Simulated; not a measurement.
The numbers below are computed, except where a source is named.
Species: At2+. Configuration: [Hg] 6p3. Code: a radial shooting solver on a logarithmic mesh with Libxc functionals. Model: Dirac Kohn-Sham, LDA (Slater exchange, Perdew-Wang correlation), spin-unpolarised, spherical densities, finite nucleus; open shells fill j = l - 1/2 first; Fermi nuclear charge, rms radius 5.5391 fm.

Normalised radial functions P(r) = r R(r) (large component), r in bohr:

```
   r/bohr * 5d3/2, o 6s1/2, + 6p1/2 (the largest magnitude, 1.04, reaches the edge; | marks zero, & curves that meet)
0.0008007                             &o
 0.001076                             &o
 0.001459                             &o
 0.001977                             & o
 0.002658                             & o
 0.003603                             *+o
 0.004883                             *+ o
 0.006564                             *+ o
 0.008897                             * &
  0.01206                             * &
  0.01621                             o* +
  0.02197                            o|* +
  0.02954                          o  | *+
  0.04003                         o   |  +*
  0.05425                          o  |+     *
  0.07294                           + o        *
  0.09886                         +   |   o     *
    0.134                         +   |    o *
   0.1801                           * +o
   0.2441                 *    o      |     +
   0.3309              *       o      |     +
   0.4448                        *  + |  o
   0.6029                   +         |           o *
    0.817                      +      |     o                    *
    1.098                    o        |    +                     *
    1.489        o                    |                +*
    2.018        o                    |       *           +
    2.713                 o           | *            +
    3.676                         o   *      +
    4.982                            o* +
    6.699                             &
```

5d3/2: eigenvalue -60.173 eV, 2 radial nodes at r = 0.171, 0.483 bohr, <r> = 1.10 bohr, 90 % of the charge inside 1.63 bohr. 6s1/2: eigenvalue -36.882 eV, 5 radial nodes at r = 0.0177, 0.0716, 0.184, 0.411, 0.930 bohr, <r> = 1.89 bohr, 90 % of the charge inside 2.71 bohr. 6p1/2: eigenvalue -25.688 eV, 4 radial nodes at r = 0.0596, 0.176, 0.416, 0.994 bohr, <r> = 2.19 bohr, 90 % of the charge inside 3.17 bohr.

The calculation behind this took 0.23 s on one thread (processor not recorded).
